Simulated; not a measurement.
Task: Spin polarisation of the 5f7 shell in Cm+. Start: [Rn] 5f(up 3.5, down 3.5) 7s2; electrons of 5f are moved from spin down to spin up, other shells keep equal spins. All-electron calculation, scalar-relativistic Kohn-Sham, PBE, spin-polarised, spherical densities, finite nucleus; Fermi nuclear charge, rms radius of each element as measured or else 0.836 A^(1/3) + 0.57 fm. Program: a radial shooting solver on a logarithmic mesh with Libxc functionals. Estimate the energy gained and the exchange splitting at a moment of 7 Bohr magnetons.

Result: At moment 7 the spin-polarisation energy is -7.118 eV and the 5f exchange splitting 4.076 eV, that is 0.582 eV per Bohr magneton; E = -I m^2/4 would give I = 0.581 eV.

Time and hardware: of two timed runs behind this, the shorter took 0.46 s of wall time and the longer 0.48 s, on one thread (processor not recorded).
